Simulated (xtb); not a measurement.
xtb input (GFN2-xTB):

```bash
xtb mol.xyz --gfn 2 --ohess tight --chrg 0 --uhf 1
```
mol.xyz:
```
17

C      1.98038980    -0.81922323     0.12337509
C      0.53123977    -0.46994198     0.38881598
C     -0.43210988    -0.94372437    -0.72717069
C     -1.69407395    -0.12293424    -0.58708187
C     -1.18402903     1.17799536     0.05473330
C      0.28399092     1.05029998     0.27516783
H      2.34591904    -0.45647393    -0.81482333
H      2.59257972    -0.41292766     0.88854197
H      2.12531275    -1.96965769     0.13733004
H      0.16159263    -0.85139007     1.35375451
H     -0.64667009    -2.01727669    -0.61252824
H     -2.14609217     0.01513106    -1.52316231
H     -2.39595117    -0.64458332     0.03999946
H     -1.46583022     2.06116800    -0.56364916
H     -1.74862456     1.35905523     0.99992516
H      0.87673421     1.50438564    -0.54043090
H      0.59644912     1.53347401     1.22311457
```

End of the output:

```
optimized geometry written to: xtbopt.xyz

           -------------------------------------------------
          | TOTAL ENERGY              -18.391300553863 Eh   |
          | TOTAL ENTHALPY            -18.232031403354 Eh   |
          | TOTAL FREE ENERGY         -18.269543134040 Eh   |
          | GRADIENT NORM               0.000141619290 Eh/α |
          | HOMO-LUMO GAP               9.732071404999 eV   |
           -------------------------------------------------

------------------------------------------------------------------------
------------------------------------------------------------------------
 total:
 SCF:
 ANC optimizer:
 analytical hessian:
```
